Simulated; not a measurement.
Species: Rn2+. Configuration: [Hg] 6p(up 3, down 1) (the NIST ground configuration). All-electron calculation, scalar-relativistic Kohn-Sham, SCAN, spin-polarised, spherical densities, finite nucleus; meta-GGA in the generalised Kohn-Sham scheme; Fermi nuclear charge, rms radius 5.6915 fm. Program: a radial shooting solver on a logarithmic mesh with Libxc functionals.

Normalised radial functions P(r) = r R(r), r in bohr:

```
   r/bohr * 5d up, o 6p up, + 6p down (the largest magnitude, 1.08, reaches the edge; | marks zero, & curves that meet)
0.0005861                             &
0.0007879                             &
 0.001068                             &
 0.001436                             &
  0.00193                             &
 0.002616                             &
 0.003517                             &
 0.004767                             &
 0.006409                             *&
 0.008616                             *&
  0.01168                             *&
   0.0157                             |*&
  0.02111                             |* &
  0.02861                             | *&
  0.03846                             |  &*
  0.05171                             | &   *
  0.07008                            &|        *
  0.09422                         o+  |         *
   0.1277                         &   |       *
   0.1717                            &*
   0.2308                   *         |   &
   0.3128              *              |     &
   0.4206                      *      |&
   0.5655                     o+      |         *
   0.7664                    &        |                        *
     1.03                             &                          *
    1.385                             |            &     *
    1.877                             |        *         +o
    2.524                             |  *             &
    3.421                             |*       &
    4.599                             *  &
    6.184                             &+
```

5d up: eigenvalue -67.015 eV, 2 radial nodes at r = 0.171, 0.480 bohr, <r> = 1.08 bohr, 90 % of the charge inside 1.59 bohr. 6p up: eigenvalue -26.168 eV, 4 radial nodes at r = 0.0650, 0.186, 0.436, 1.04 bohr, <r> = 2.23 bohr, 90 % of the charge inside 3.21 bohr. 6p down: eigenvalue -24.142 eV, 4 radial nodes at r = 0.0650, 0.186, 0.436, 1.04 bohr, <r> = 2.25 bohr, 90 % of the charge inside 3.26 bohr.

The run behind this took 0.46 s of wall time on one thread (processor not recorded).
